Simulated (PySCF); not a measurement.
Positional isomers: propene cyano+silyl. Isolated molecules, 0 K electronic values unless said otherwise. One relaxed conformer stands for each flexible species; it need not be the lowest. Strings in code marks are SMILES.

The S1 excitation (TDA) from two functionals at the same geometries (B3LYP-D3(BJ)/def2-TZVP), both in PySCF: PBE-D3(BJ)/def2-TZVP and M06-2X/def2-TZVP. Excitations are Tamm–Dancoff values on a coarser integration grid. The basis has no diffuse functions, so Rydberg states are missing or too high.

```json
[
 {"species": "`C=C([SiH3])CC#N`", "PBE-D3(BJ)/def2-TZVP (eV)": "6.11", "M06-2X/def2-TZVP (eV)": "6.70"},
 {"species": "`C/C(C#N)=C/[SiH3]`", "PBE-D3(BJ)/def2-TZVP (eV)": "5.58", "M06-2X/def2-TZVP (eV)": "6.18"},
 {"species": "`C/C([SiH3])=C/C#N`", "PBE-D3(BJ)/def2-TZVP (eV)": "5.45", "M06-2X/def2-TZVP (eV)": "6.01"},
 {"species": "`C/C=C(/[SiH3])C#N`", "PBE-D3(BJ)/def2-TZVP (eV)": "5.41", "M06-2X/def2-TZVP (eV)": "5.94"},
 {"species": "`C(/C#N)=C\\C[SiH3]`", "PBE-D3(BJ)/def2-TZVP (eV)": "5.79", "M06-2X/def2-TZVP (eV)": "6.27"},
 {"species": "`N#C/C=C\\C[SiH3]`", "PBE-D3(BJ)/def2-TZVP (eV)": "5.74", "M06-2X/def2-TZVP (eV)": "6.20"}
]
```

Over these rows, drawn at random from the members with no instability flagged (it was tested for open shells, ions and some series alone), PBE minus M06-2X: mean -0.54 eV, from -0.60 eV to -0.46 eV.
